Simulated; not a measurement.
Species: Ba I. Configuration: [Kr] 4d10 5s2 5p5.75 6s2 7s0.25 (fractional occupations, a model configuration). Method: scalar-relativistic Kohn-Sham, LDA (Slater exchange, Perdew-Zunger correlation), spin-polarised, spherical densities, finite nucleus; open shells are filled with parallel spins first (spin-orbit coupling, left out, can overturn this in heavy ions); Fermi nuclear charge, rms radius 4.8378 fm; computed with a radial shooting solver on a logarithmic mesh with Libxc functionals.

Normalised radial functions P(r) = r R(r), r in bohr:

r,5p down,6s up,6s down
0.001266,0.0009,0.0127,0.0127
0.001771,0.0016,0.0168,0.0167
0.002498,0.0029,0.0220,0.0219
0.003524,0.0053,0.0282,0.0281
0.004931,0.0094,0.0350,0.0349
0.006956,0.0168,0.0418,0.0417
0.009811,0.0296,0.0467,0.0466
0.01384,0.0506,0.0465,0.0463
0.01937,0.0817,0.0372,0.0371
0.02732,0.1246,0.0142,0.0141
0.03853,0.1705,-0.0224,-0.0224
0.05392,0.1951,-0.0607,-0.0605
0.07606,0.1578,-0.0761,-0.0758
0.1073,0.0213,-0.0366,-0.0365
0.1501,-0.1754,0.0507,0.0506
0.2118,-0.2852,0.1122,0.1118
0.2987,-0.1150,0.0440,0.0439
0.4214,0.2664,-0.1161,-0.1157
0.5897,0.4257,-0.1499,-0.1493
0.8318,0.0530,0.0519,0.0517
1.173,-0.5610,0.2563,0.2554
1.642,-0.8389,0.1638,0.1635
2.316,-0.6400,-0.1963,-0.1948
3.267,-0.2829,-0.4975,-0.4960
4.571,-0.0729,-0.5134,-0.5140
6.448,-0.0088,-0.3035,-0.3047
9.096,-0.0004,-0.0997,-0.0995
12.83,0.0000,-0.0171,-0.0167
17.95,0.0000,-0.0013,-0.0013
25.32,0.0000,0.0000,0.0000
35.72,0.0000,0.0000,0.0000

5p down: eigenvalue -20.387 eV, 3 radial nodes at r = 0.112, 0.334, 0.857 bohr, <r> = 1.91 bohr, 90 % of the charge inside 2.80 bohr. 6s up: eigenvalue -4.148 eV, 5 radial nodes at r = 0.0316, 0.125, 0.330, 0.777, 1.95 bohr, <r> = 4.51 bohr, 90 % of the charge inside 6.59 bohr. 6s down: eigenvalue -4.119 eV, 5 radial nodes at r = 0.0316, 0.125, 0.330, 0.777, 1.95 bohr, <r> = 4.52 bohr, 90 % of the charge inside 6.59 bohr.

Run time: the calculation behind this took 0.22 s (wall time) on one thread (processor not recorded).
